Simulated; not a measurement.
Values are calculated unless marked as measured or tabulated.
All-electron atom: O VII in [He]. Level of theory: non-relativistic Kohn-Sham, exchange-only LDA, spin-polarised, spherical densities, point nucleus (a radial shooting solver on a logarithmic mesh with Libxc functionals).

Normalised radial functions P(r) = r R(r), r in bohr:

| r | 1s |
|---|---|
| 0.006275 | 0.2577 |
| 0.007306 | 0.2976 |
| 0.008505 | 0.3431 |
| 0.009901 | 0.3950 |
| 0.01162 | 0.4573 |
| 0.01353 | 0.5243 |
| 0.01575 | 0.5996 |
| 0.01833 | 0.6838 |
| 0.02134 | 0.7772 |
| 0.02484 | 0.8799 |
| 0.02892 | 0.9917 |
| 0.03394 | 1.1183 |
| 0.03951 | 1.2456 |
| 0.046 | 1.3774 |
| 0.05355 | 1.5107 |
| 0.06234 | 1.6409 |
| 0.07258 | 1.7626 |
| 0.08449 | 1.8691 |
| 0.09915 | 1.9563 |
| 0.1154 | 2.0069 |
| 0.1344 | 2.0179 |
| 0.1564 | 1.9826 |
| 0.1821 | 1.8964 |
| 0.212 | 1.7588 |
| 0.2468 | 1.5737 |
| 0.2896 | 1.3384 |
| 0.3372 | 1.0919 |
| 0.3925 | 0.8421 |
| 0.457 | 0.6083 |
| 0.532 | 0.4073 |
| 0.6193 | 0.2497 |
| 0.721 | 0.1382 |

1s: eigenvalue -684.52 eV, 0 radial nodes, <r> = 0.198 bohr, 90 % of the charge inside 0.355 bohr.

The run behind this took 0.04 s of wall time on one thread (processor not recorded).
